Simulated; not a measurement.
`C[S][GaH][Cl]` and `B[S][GaH][Cl]` differ in one atom or group.

PBE0-D4/def2-TZVP geometries, multiplicity 1. Each molecule was computed in one conformer, which needn't be the lowest.

Scalar relativity is left out up to krypton.

```csv
property,`C[S][GaH][Cl]`
HOMO energy (PBE/def2-TZVPP) / eV,-6.25
LUMO energy (PBE0/def2-TZVPP) / eV,-1.30
HOMO–LUMO gap (B3LYP/def2-TZVPP) / eV,5.64
LUMO energy (B3LYP/def2-TZVPP) / eV,-1.53
HOMO energy (B3LYP/def2-TZVPP) / eV,-7.17
size of the dipole moment (PBE/def2-TZVPP) / D,0.97
```

(1) Give the same properties after the change, and the shifts. (An estimate is asked.)

Results:

(1) The program gave:
| property | `B[S][GaH][Cl]` | shift |
| --- | --- | --- |
| HOMO energy (PBE/def2-TZVPP) / eV | -7.21 | -0.96 |
| LUMO energy (PBE0/def2-TZVPP) / eV | -1.96 | -0.66 |
| HOMO–LUMO gap (B3LYP/def2-TZVPP) / eV | 6.03 | 0.39 |
| LUMO energy (B3LYP/def2-TZVPP) / eV | -2.17 | -0.64 |
| HOMO energy (B3LYP/def2-TZVPP) / eV | -8.20 | -1.03 |
| size of the dipole moment (PBE/def2-TZVPP) / D | 1.30 | 0.33 |

With PBE0 the HOMO falls by 1.02 eV and the LUMO falls by 0.66 eV, so the gap widens by about 0.36 eV. PBE moves the HOMO by -0.96 eV and ωB97M-V by -0.97 eV. Dipoles are sizes alone; their direction can turn.

B3LYP here is the variant with VWN-RPA as its local correlation; programs differ in this.

Positive LUMOs are unbound, so they and the gaps depend on the basis.

Wall-clock times of runs on species here (7 to 8 atoms): PBE0-D4/def2-TZVPP single point (2 runs), 3.2 to 5.5 s each; B97M-V/def2-TZVPP single point (2 runs), 9.5 to 16 s each; PBE0-D4/def2-TZVP relaxation (2 runs), 28 to 44 s each; PBE0-D4/def2-TZVP vibrational analysis (2 runs), 2.1 to 2.7 min each. They ran on 2 to 4 threads of Arm Neoverse V1 (where recorded). Some hosts were shared with other jobs. The program was a development build.
